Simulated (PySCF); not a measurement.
PySCF input for Ga(H)(Cl)2(OH2) (Cl₂GaH₃O), SMILES O.[Cl][GaH][Cl] (of its parts, which are bonded in the computed structure), neutral, multiplicity 1, KT2/pcSseg-1. The structure is a stationary point at B3LYP-D3(BJ)/def2-SVP. The structure was generated by enumeration; whether it is a known compound was not checked.

```python
import numpy as np
from pyscf import gto, scf, dft
from pyscf.prop.nmr import rks as nmr

mol = gto.M(
    atom='''
    Ga    0.58883580   -0.04565261    0.00000000
    H     2.10880230   -0.35020158    0.00000000
    Cl   -0.43391867    0.60657861   -1.82939698
    Cl   -0.43391867    0.60657861    1.82939697
    O    -0.44419753   -1.89816784    0.00000001
    H    -1.02794856   -1.83644871    0.77782769
    H    -1.02794855   -1.83644872   -0.77782768
    ''',
    basis='pcSseg-1',
    charge=0,
    spin=0,
    max_memory=1600,
    verbose=3,
)
mf = dft.RKS(mol, xc='kt2')
mf.grids.level = 3
mf.conv_tol = 1e-10
mf.max_cycle = 100
mf.kernel()
n = nmr.NMR(mf)
n.verbose = 2
n.max_cycle_cphf = 60
sigma = n.kernel()
print('atom   isotropic/ppm   span/ppm')
for i, s in enumerate(sigma):
    w = np.linalg.eigvalsh((s + s.T) / 2)
    print(f'{mol.atom_symbol(i):2s}{i + 1:3d} {w.mean():14.3f} {w[2] - w[0]:11.3f}')
```

Log of the run:

```
converged SCF energy = -2938.17119882933
atom   isotropic/ppm   span/ppm
Ga  1       1449.605     385.451
H   2         25.566      19.350
Cl  3        864.420     312.264
Cl  4        864.420     312.264
O   5        248.579     100.425
H   6         28.281      17.293
H   7         28.281      17.293
```

The calculation finished and met its thresholds.

Cost: roughly 18 core-seconds.
